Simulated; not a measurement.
PBE-D3(BJ) against CCSD(T) for AlHCl, multiplicity 2. Each level is taken at its own relaxed geometries (where no basis is named, def2-TZVP; correlated levels with the program's default frozen cores; DFT functionals carry a dispersion term only where D3 is named; B3LYP without a tag has the VWN-RPA local term).

The structure compared is the lowest at CCSD(T) among those that both levels reach and that pass the checks made (modes over 15 cm⁻¹, clear bonding, no singlet with degenerate open orbitals and, where defined, T1 under 0.022 for singlets or 0.03 for open shells and <S²> within 0.1 of the pure value). Its geometry at CCSD(T):

```xyz
3

Al    -0.6340     0.0000     0.2161
H      0.3466     0.0000     1.4755
Cl     0.2874     0.0000    -1.6917
```
Charge 0, spin multiplicity 2.

```
quantity                               B3LYP/6-31G*  LDA/6-31G*  PBE-D3(BJ)  PBE0-D3(BJ)  CCSD(T)
-------------------------------------  ------------  ----------  ----------  -----------  -------
mean Al–H bond (Å)                            1.610       1.627         [?]        1.603    1.596
mean Cl–Al bond (Å)                           2.137       2.119         [?]        2.113    2.119
highest mode (cm⁻¹)                            1803        1737         [?]         1818     1850
harmonic zero-point energy (kcal/mol)          4.08        3.95         [?]         4.12     4.19
```

Estimate the withheld PBE-D3(BJ) values from the levels shown.


- mean Al–H bond (Å), PBE-D3(BJ): 1.617
- mean Cl–Al bond (Å), PBE-D3(BJ): 2.129
- highest mode (cm⁻¹), PBE-D3(BJ): 1746
- harmonic zero-point energy (kcal/mol), PBE-D3(BJ): 3.95

PBE-D3(BJ) − CCSD(T): mean Al–H bond (Å) +0.021; mean Cl–Al bond (Å) +0.010; highest mode (cm⁻¹) -104; harmonic zero-point energy (kcal/mol) -0.24.

The ab initio and DFT runs are unrestricted. Only some starts were tried; other isomers or loose complexes may lie lower. Modes are matched by rank, not by symmetry. 

CCSD(T) is a level with limits of its own, so these are differences from it and not errors. Differences are taken before rounding.
Like structures have the same bonds, angles within 12° and torsions within 30°; open shells and d-metal species must also agree within 0.045 Å and 12 % in the top mode, and such a diatomic may not be both longer by over 0.015 Å and stiffer by over 3 % at one level, to screen out the grossest mismatches of electronic state.
CCSD(T): The run left the line of its start without a push: numerical noise or an electronic solution of lower symmetry bent it.
Bonds are judged by distance (1.2 times the sum of covalent radii, 1.32 for bridging hydrogen, 1.5 where pieces are held stiffly; atoms across a flat four-ring of two O, N, S or halogen bridges, and doubly bridged s-block atoms, are not joined).
